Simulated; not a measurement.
Computed with an electronic-structure code on PBE0-D4/def2-TZVP structures; ΔE is electronic, products minus reactants. CCSD(T)/CBS is the MP2 limit (def2-TZVPP, def2-QZVPP) plus CCSD(T) − MP2 in def2-TZVPP, frozen cores. This one scheme is used for every species. Functionals use def2-TZVPP. Elements past krypton have def2 core potentials. For Ta outer-core shells are correlated without core-valence functions, which leaves a few kJ/mol of doubt a bond.

`[CH3][Ta](=[O])([F])[F]` + H–F → `[O]=[Ta]([F])([F])[F]` + CH₄  (ligand exchange at a Ta–C bond)

`[CH3][Ta](=[O])([F])[F]`:

```xyz
8

C    -0.172    0.253    1.078
Ta    0.162   -0.256   -0.975
O    -0.074    1.226   -1.794
F     1.946   -0.803   -1.151
F    -1.159   -1.483   -1.488
H    -0.050   -0.620    1.728
H     0.530    1.030    1.395
H    -1.183    0.652    1.209
```

H–F:

Cartesian coordinates in Å:
```
F 0.160 -0.324 -0.285
H -0.160 0.324 0.285
```

`[O]=[Ta]([F])([F])[F]`:

Cartesian coordinates in Å:
```
O -1.163 0.617 1.084
Ta 0.001 0.000 -0.001
F 1.559 -0.338 0.971
F -0.688 -1.570 -0.739
F 0.292 1.293 -1.315
```

CH₄:

```xyz
5

C     0.000    0.000    0.000
H     0.983   -0.415    0.221
H    -0.712   -0.327    0.758
H    -0.328   -0.346   -0.980
H     0.057    1.088    0.000
```

```json
{"level": "r2SCAN0-D4", "ΔE (kJ/mol)": "-180.7"}
{"level": "RPA@PBE/def2-TZVPP", "ΔE (kJ/mol)": "-171.8"}
```

Task: What does CCSD(T)/CBS give? (An estimate is asked.)

Result: Computed: -168.0 kJ/mol. The listed levels differ from it by -12.7, -3.8 kJ/mol.

Largest T1 diagnostic among the species: 0.020.

From PBE to PBE0 (25 % exact exchange), in def2-TZVPP and without D4, ΔE moves by +3.8 kJ/mol. At CCSD(T), def2-SVP lies −25.3 kJ/mol from the extrapolated value and def2-TZVPP −3.9 kJ/mol.

CCSD(T)/CBS has its own doubt, a few kJ/mol and more with outer-core shells, so smaller differences from it don't rank the levels.

Wall times of runs on species here (2 to 8 atoms): PBE0-D4/def2-TZVPP single point (4 runs), 0.15 to 3.3 s each on 2 to 4 threads; PBE0-D4/def2-TZVP vibrational analysis (4 runs), 1.2 to 43 s each on 2 to 4 threads, plus one NVIDIA H100 GPU for one of the runs. They ran on AMD EPYC 7R13 or Intel Xeon Platinum 8259CL (where recorded). Some hosts and some GPUs were shared, so the times are rough. The program was a development build.
